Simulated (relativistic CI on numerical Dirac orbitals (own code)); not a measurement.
**One change at a time: No35+**

Base calculation: Dirac-Coulomb-Breit CI, KLI orbitals optimised for each configuration, model QED (radiative potential, 1s self-energy scaled to tabulated hydrogen-like ionisation energies), unscaled Slater integrals.

CI space (outside the closed core [Kr] 4d10): 4f14.5s2.5p5, 4f14.5s.5p6, 4f14.5s2.5p4.5d, 4f14.5s2.5p4.5f, 4f14.5s.5p5.5d, 4f14.5s2.5p4.5g, 4f14.5s.5p5.5f, 4f13.5s2.5p6, 4f14.5p6.5d, 4f14.5s2.5p4.6s, 4f14.5s2.5p3.5d.5f, 4f14.5s.5p4.5d2, 4f14.5s.5p5.5g, 4f14.5s2.5p4.6p, 4f14.5p6.5f, 4f14.5p6.6s, 4f14.5s2.5p3.5f.6s, 4f14.5s.5p4.5d.6s, 4f13.5s2.5p5.5d, 4f14.5s.5p5.6s, 4f14.5s2.5p4.6d, 4f14.5p6.5g, 4f14.5s2.5p3.5f.5g, 4f14.5s.5p4.5d.5g, 4f14.5p5.5d2, 4f14.5p4.5d3, 4f14.5p4.5d2.5f, 4f14.5p4.5d2.5g, 4f14.5s2.5p3.5d.6s, 4f14.5s2.5p2.5d2.6s, 4f14.5s2.5p2.5d.5f.6s, 4f14.5s.5p3.5d2.6s, 4f14.5s2.5p2.5d.5g.6s, 4f14.5s.5p3.5d.5f.6s, 4f14.5s2.5p3.6s2, 4f14.5s2.5p2.5d.6s2, 4f14.5s2.5p2.5f.6s2, 4f14.5s.5p3.5d.6s2, 4f14.5s2.5p2.5g.6s2, 4f14.5s.5p3.5f.6s2. Double excitations out of closed p, d and f shells are left out; levels of such configurations are missing from the list, as are those of other unlisted configurations, and high levels can miss mixing partners. These lack a partner that the ground configuration has and come out too high: 4f13.5s2.5p6, 4f14.5s2.5p4.6s, 4f14.5s2.5p4.6p, 4f13.5s2.5p5.5d, 4f14.5s2.5p4.6d.

The lowest level and the first level of each name with at least 55 % of one term (blank where a level has no safe partner in the second run):

```csv
Level,Base (eV),Shift (eV)
4f14.5s2.5p5 2P°_3/2,0.000,0.000
4f14.5s2.5p5 2P°_1/2,136.580,-136.580
4f14.5s2.5p4.5d 2D_3/2,139.663,
4f14.5s2.5p4.5d 4F_9/2,154.283,-33.804
4f14.5s2.5p4.5d 2P_1/2,156.994,-36.205
4f14.5s.5p6 2S_1/2,228.911,-158.941
4f14.5s2.5p4.5d 4D_1/2,261.797,
4f14.5s2.5p4.5d 2G_7/2,269.237,
4f14.5s2.5p4.5d 2G_9/2,292.468,-167.337
4f14.5s2.5p4.5f 4D°_1/2,329.426,-29.393
4f14.5s2.5p4.5f 4G°_11/2,335.645,-38.952
4f14.5s.5p5.5d 4P°_1/2,357.724,-164.310
4f14.5s.5p5.5d 4P°_3/2,362.112,-168.699
4f14.5s.5p5.5d 2P°_1/2,375.571,
4f14.5s.5p5.5d 2F°_5/2,376.740,
4f14.5s2.5p4.6s 4P_5/2,381.208,
4f14.5s2.5p4.6s 2P_3/2,383.410,
4f14.5s.5p5.5d 4F°_9/2,383.584,-188.498
4f14.5s2.5p4.6s 2S_1/2,388.970,
4f14.5s.5p5.5d 4D°_7/2,390.181,-189.155
4f14.5s.5p5.5d 2F°_7/2,398.696,-191.852
4f14.5s.5p5.5d 2P°_3/2,411.992,
```

At this charge energies of transitions that change n are usually good to better than 1 %, and those within a shell (Δn = 0) to a few per cent.

Problem. One thing was changed in a second run, which moved the levels as shown. Which?
A. QED terms removed
B. Breit term removed
C. P86 correlation estimate
D. non-relativistic limit
E. configuration mixing switched off

Solution. D. Non-relativistic limit. Without relativity the fine structure collapses and s electrons lose their extra binding.

LS names give the leading component of a level, which can be under half, so a name can repeat, a term be missing and a line seem to break the LS rules.

Run times: of two timed runs behind this, the shorter took 6.1 s of wall time and the longer 8.1 s, on one thread of Intel Xeon 6975P-C (Granite Rapids). The hosts were shared with other jobs, which can slow a run.
